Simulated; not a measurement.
Results at the PBE0-D4/def2-TZVP geometry: HOMO energy (B3LYP/def2-TZVPP) -7.53 eV; HOMO–LUMO gap (ωB97M-V/def2-TZVPP) 9.44 eV; LUMO energy (PBE/def2-TZVPP) -3.28 eV.

Each molecule was computed in one conformer, which needn't be the lowest.

(1) Which molecule gave them?
A. `NCC(F)F`
B. `C[SiH]([SiH3])BN`
C. `COC(C)(F)Cl`
D. `C[BH][Al]([OH])[F]`

Results:

(1) D. The others give `COC(C)(F)Cl`: -8.37, 13.60, -0.41; `C[SiH]([SiH3])BN`: -7.13, 10.47, -1.59; `NCC(F)F`: -7.11, 12.38, 0.32.

B3LYP here is the variant with VWN-RPA as its local correlation; programs differ in this.

Wall-clock times of runs on species here: PBE0-D4/def2-TZVP vibrational analysis (2 runs), 1.9 to 8.4 min each. They ran on 4 threads of Intel Xeon at 2.5 GHz (where recorded). Some shared hosts; development build.
